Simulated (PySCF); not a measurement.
PySCF input:

```python
from pyscf import gto, scf, dft

mol = gto.M(
    atom='''
    Mg    1.21334304    0.34241078    0.22505461
    I    -0.36320996    1.75361716   -1.53487368
    I     0.08849078   -1.83114413    1.48391792
    ''',
    basis='def2-tzvpd',
    ecp='def2-tzvp',
    charge=-1,
    spin=1,
    verbose=4,
)

mf = dft.UKS(mol, xc='m062x').density_fit(auxbasis='def2-universal-jkfit')
mf.grids.level = 4
mf.conv_tol = 1e-9
mf.max_cycle = 100
mf.max_memory = 1500
mf.kernel()
if not mf.converged:
    mf = mf.newton()
    mf.kernel(mf.make_rdm1())
for _ in range(2):
    mo, _, stable, _ = mf.stability(return_status=True)
    if stable:
        break
    mf.kernel(mf.make_rdm1(mo, mf.mo_occ))
mf.analyze()
```

Task: Which total energy does the run end on?

Result: -795.52393 Eh (M06-2X/def2-TZVPD).
